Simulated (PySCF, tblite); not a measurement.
Isomers of C4H6F4Si, one GFN2-xTB conformer each. Single-point energies are computed at PBE0/pcSseg-1 (PySCF, gas phase, no added dispersion term), electronic only.

**Question.** Rank them by PBE0/pcSseg-1 energy, lowest first (kcal/mol).
A. `[CH3:1]/[C:2]([F:3])=[CH:4]/[C:5]([F:6])([F:7])[SiH2:8][F:9]` with C2–C4–C5–F6 167°, C4–C5–Si8–F9 29°
B. `[F:1][CH2:2][C:3]([F:4])([F:5])[Si@@H:6]1[CH2:7][C@H:8]1[F:9]` with F1–C2–C3–F4 110°, C2–C3–Si6–C7 -88°
C. `[CH3:1][SiH2:2]/[C:3]([F:4])=[CH:5]/[C:6]([F:7])([F:8])[F:9]` with C1–Si2–C3–F4 64°

**Answer.** A (0.0), C (21.0), B (58.3).

As drawn, the lowest has an Si–F bond and a C=C bond outside aromatic rings, which the highest lacks; the highest has a three-membered ring, which the lowest lacks. GFN2-xTB itself gives, in the same order: 0.0, 46.6, 71.1. Both levels put the same isomer lowest; measured from each level's own lowest isomer, the values differ by up to 25.6 kcal/mol (C[SiH2]/C(F)=C/C(F)(F)F: 46.6 against 21.0).

**Question.** Which frontier levels, dipoles and rotational constants go with these structures?

**Answer.** 
```json
{"SMILES": "C/C(F)=C/C(F)(F)[SiH2]F", "HOMO (eV, PBE0/pcSseg-1)": "-7.83", "LUMO (eV)": "-0.61", "dipole (D)": "2.09", "A, B, C (MHz)": "1686, 1122, 865.7"}
{"SMILES": "C[SiH2]/C(F)=C/C(F)(F)F", "HOMO (eV, PBE0/pcSseg-1)": "-8.32", "LUMO (eV)": "-1.07", "dipole (D)": "3.97", "A, B, C (MHz)": "2901, 637.4, 619.7"}
{"SMILES": "FCC(F)(F)[Si@@H]1C[C@H]1F", "HOMO (eV, PBE0/pcSseg-1)": "-7.21", "LUMO (eV)": "-0.01", "dipole (D)": "2.30", "A, B, C (MHz)": "2216, 842.1, 746.8"}
```

**Question.** What happens when harmonic zero-point energies from GFN2-xTB frequencies are added?

**Answer.** 
```json
{"SMILES": "C/C(F)=C/C(F)(F)[SiH2]F", "ZPE (kcal/mol)": "57.3", "electronic (kcal/mol)": "0.0", "with ZPE (kcal/mol)": "0.0"}
{"SMILES": "C[SiH2]/C(F)=C/C(F)(F)F", "ZPE (kcal/mol)": "56.4", "electronic (kcal/mol)": "21.0", "with ZPE (kcal/mol)": "20.1"}
{"SMILES": "FCC(F)(F)[Si@@H]1C[C@H]1F", "ZPE (kcal/mol)": "58.7", "electronic (kcal/mol)": "58.3", "with ZPE (kcal/mol)": "59.7"}
```

The zero-point energies span 2.3 kcal/mol. The order is unchanged.

Wall-clock times with 15 atoms in the input, where recorded: PBE0/pcSseg-1 NMR shielding in PySCF (3 runs), 63 to 67 s each. They ran on one thread of Arm Neoverse N1 (where recorded). Some hosts were shared with other jobs, which can slow a run.
